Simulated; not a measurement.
A set of 12 reactions (ligand exchange), with CCSD(T)/CBS values in kJ/mol:

```tsv
reaction	ΔE
`O[SiH](O)[NH][GeH3]` + `O[Si](F)(F)F` → `O[SiH](O)O[Si](F)(F)F` + `[NH2][GeH3]`	-54.0
`CO[SiH2][SiH2]O` + CH₃NH₂ → `CN[SiH2]OC` + `O[SiH3]`	-83.8
`CNBF` + `[OH][GeH3]` → `FB[O][GeH3]` + CH₃NH₂	-14.6
`C[O][Sn]([F])([F])[F]` + NH₃ → `C[O][Sn]([NH2])([F])[F]` + H–F	25.8
`F[SiH](Cl)I` + HCl → `Cl[SiH](Cl)I` + H–F	41.1
`C[NH][GaH2]` + `BO` → `B[O][GaH2]` + CH₃NH₂	-0.7
`Cl[SiH2]S[Si](Cl)(Cl)Cl` + H–F → `F[Si](Cl)(Cl)S[SiH2]Cl` + HCl	-45.7
`[CH3][AlH][S][SiH3]` + `[NH2][In]([OH])[SH]` → `[NH2][In]([SH])[O][SiH3]` + `[CH3][AlH][SH]`	-46.3
`B[CH2][SnH2][CH3]` + `O[SiH](S)Cl` → `BO[SiH](S)Cl` + `[CH3][SnH2][CH3]`	-91.2
`[SiH3]OP` + `N[SiH3]` → `[SiH3]NP` + `O[SiH3]`	2.5
`BCB(C)C` + H–F → `BCB(C)F` + CH₄	-147.4
`[F][Sn][O][SiH3]` + `COB(O)O` → `COB(O)O[SiH3]` + `[OH][Sn][F]`	35.5
```

Gas-phase electronic energies from the program, PBE0-D4/def2-TZVP geometries. CBS: MP2 limit from def2 TZ/QZ plus the TZ coupled-cluster correction, frozen cores. This one scheme is used for every species. DFT in def2-TZVPP. B3LYP here is the variant with VWN-RPA as its local correlation; programs differ in this. def2 core potentials past Kr. For Ga, Ge, I, In, Sn outer-core shells are correlated without core-valence functions, which leaves a few kJ/mol of doubt a bond. Scalar relativity is left out up to krypton. One conformer a species, not always the lowest.

(1) Give the mean, mean absolute and largest difference (level minus CCSD(T)/CBS, kJ/mol) for: PBE-D4, r2SCAN-D4, B3LYP-D4, ωB97M-V, B2PLYP, r2SCAN, B3LYP, HF/def2-TZVPP, MP2/def2-TZVPP, CCSD/def2-TZVPP, CCSD(T)/def2-TZVPP, SCS-MP2/def2-QZVPP, HF/CBS(def2), CCSD/CBS(def2). (An estimate is asked.)

The largest T1 diagnostic in the set is 0.018, for `[OH][Sn][F]` (customary mark 0.02).

CCSD(T)/CBS is a level of theory with its own doubt, and the functionals carry their triple-zeta basis error, so these figures describe this set and don't rank the functionals.

## Answers

(1) The calculation gave: 
```csv
level,mean,mean absolute,largest
PBE-D4,4.4,6.5,18.7
r2SCAN-D4,0.3,4.7,-11.2
B3LYP-D4,-1.3,4.4,-11.3
ωB97M-V,-1.1,3.2,-8.7
B2PLYP,-2.4,5.8,-14.6
r2SCAN,0.2,5.1,-12.8
B3LYP,-2.3,8.3,-19.3
HF/def2-TZVPP,-9.0,17.2,-28.2
MP2/def2-TZVPP,-1.4,2.8,-9.7
CCSD/def2-TZVPP,-2.7,4.8,-10.0
CCSD(T)/def2-TZVPP,-1.7,2.9,-6.3
SCS-MP2/def2-QZVPP,-2.0,3.5,-8.6
HF/CBS(def2),-9.2,18.6,-27.7
CCSD/CBS(def2),-1.1,2.1,-3.7
```

Wall-clock times of runs on species here (2 to 15 atoms): PBE-D4/def2-TZVPP single point (41 runs), 0.2 to 12 s each on 2 to 4 threads, plus one NVIDIA H100 GPU for 7 of the runs; r2SCAN-D4/def2-TZVPP single point (41 runs), 0.5 to 23 s each on 2 to 4 threads, plus one NVIDIA H100 GPU for 7 of the runs; CCSD(T)/def2-TZVPP single point (41 runs), 0.25 s to 15 min each on 2 to 4 threads, plus one NVIDIA H100 GPU for 11 of the runs; PBE0-D4/def2-TZVP vibrational analysis (28 runs), 1.2 s to 2.4 min each on 2 to 4 threads, plus one NVIDIA H100 GPU for 2 of the runs. They ran on various AMD EPYC, Arm Neoverse and Intel Xeon processors (where recorded). Some hosts and some GPUs were shared with other jobs. The program was a development build.
